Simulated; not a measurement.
`N#CCCC#N` + H₂Se → `N#CC[SeH]` + `CC#N` at 500 K and 1 bar (substitution at a C–C bond).

Calculated with an electronic-structure code (gas phase, PBE0-D4/def2-TZVP geometries, no zero-point term in ΔE). CCSD(T)/CBS is the MP2 limit (def2-TZVPP, def2-QZVPP) plus CCSD(T) − MP2 in def2-TZVPP, frozen cores. This one scheme is used for every species. For Se outer-core shells are correlated without core-valence functions, which leaves a few kJ/mol of doubt a bond. Scalar relativity is left out up to krypton. Each species was taken in one conformer, which may not be the lowest.

```csv
species,CCSD(T)/CBS energy (Eh),H − E (kJ/mol),S (J/(mol·K))
`N#CCCC#N`,-263.98533,234.5,376.6
H₂Se,-2401.89790,53.1,237.8
`N#CC[SeH]`,-2533.28529,148.7,354.9
`CC#N`,-132.59492,143.3,273.0
```

H − E and S are ideal-gas, rigid-rotor, harmonic terms from PBE0-D4/def2-TZVP, for one conformer and one mirror image of each species. 1 Eh = 2625.50 kJ/mol, R = 8.31446 J/(mol·K).

**Question.** By hand: ΔE, ΔH, ΔS and ΔG.

**Answer.** ΔE = (-2533.28529) + (-132.59492) − (-263.98533) − (-2401.89790) = 0.00302 Eh = 7.9 kJ/mol. Δ(H − E) = 148.7 + 143.3 − 234.5 − 53.1 = 4.4, so ΔH = 12.3 kJ/mol. ΔS = 354.9 + 273.0 − 376.6 − 237.8 = 13.5 J/(mol·K). ΔG = 12.3 − 500 × (13.5)/1000 = 5.6 kJ/mol.

**Question.** By hand: the equilibrium constant, and the temperature at which ΔG would vanish if ΔH and ΔS stayed fixed.

**Answer.** log₁₀ K = −ΔG/(RT ln 10) = -0.6. ΔG = 0 at ΔH/ΔS = 911 K, though so small a ΔS makes that figure unsure.

TΔS isn't small against ΔH here. The sign of ΔG lies within the doubt. A doubt of 5 kJ/mol in ΔE shifts log₁₀ K by 0.5 here. Other conformers and mirror images would add mixing entropy, several J/(mol·K) or more a flexible species. These are equilibria of isolated gas molecules and say nothing of rates. Largest T1 diagnostic: 0.013 (customary marks: 0.02 for closed shells, 0.045 for open ones).

Wall-clock times of runs on species here (3 to 10 atoms): PBE0-D4/def2-TZVPP single point (4 runs), 0.55 to 2.9 s each; PBE0-D4/def2-TZVP relaxation (4 runs), 2.1 to 20 s each; MP2/def2-QZVPP single point (2 runs), 19 to 21 s each; CCSD(T)/def2-QZVPP single point (2 runs), 7.5 to 35 s each; CCSD(T)/def2-TZVPP single point (4 runs), 1.4 s to 1.9 min each; PBE0-D4/def2-TZVP vibrational analysis (4 runs), 4.5 s to 1.7 min each. They ran on 2 to 4 threads of various AMD EPYC, Arm Neoverse and Intel Xeon processors. The hosts were shared, so the times are rough. The program was a development build.
